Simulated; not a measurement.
These are the eigenvalues of the occupied orbitals of an atom or ion with whole-number occupations (hartree). Method: Dirac Kohn-Sham, PBE, spin-unpolarised, spherical densities, point nucleus; computed with a radial shooting solver on a logarithmic mesh with Libxc functionals.

orbital  eigenvalue
1s1/2     -6413.313
2s1/2     -1280.707
2p1/2     -1239.206
2p3/2     -913.3480
3s1/2     -339.6569
3p1/2     -321.2135
3p3/2     -243.0440
3d3/2     -216.5950
3d5/2     -202.7005
4s1/2     -95.23937
4p1/2     -86.64451
4p3/2     -64.70750
4d3/2     -51.99234
4d5/2     -48.33363
4f5/2     -31.60848
4f7/2     -30.54934
5s1/2     -24.10522
5p1/2     -20.42000
5p3/2     -14.34313
5d3/2      -9.16342
5d5/2      -8.29110
6s1/2      -4.52583
6p1/2      -3.30119
5f5/2      -2.32187
6p3/2      -2.17396
5f7/2      -2.15706
6d3/2      -0.87720
7s1/2      -0.86823
6d5/2      -0.79548

Which element is it, and in what charge state? The configuration may be excited. Open shells, if any, fill j = l - 1/2 first.

Answer. Z = 108, hassium, charge +2: Hs2+ in [Rn] 5f14 6d5 7s1. The list shows which subshells hold electrons but not how many an open one holds; the 1s level, -6413.3 hartree, gives Z - s = 113.3 by -(Z - s)^2/2, which with screening and relativity narrows Z to a few neighbours, and the depths of the outer levels then fix element, charge and occupations together.

The calculation behind this took 0.25 s on one thread (processor not recorded).
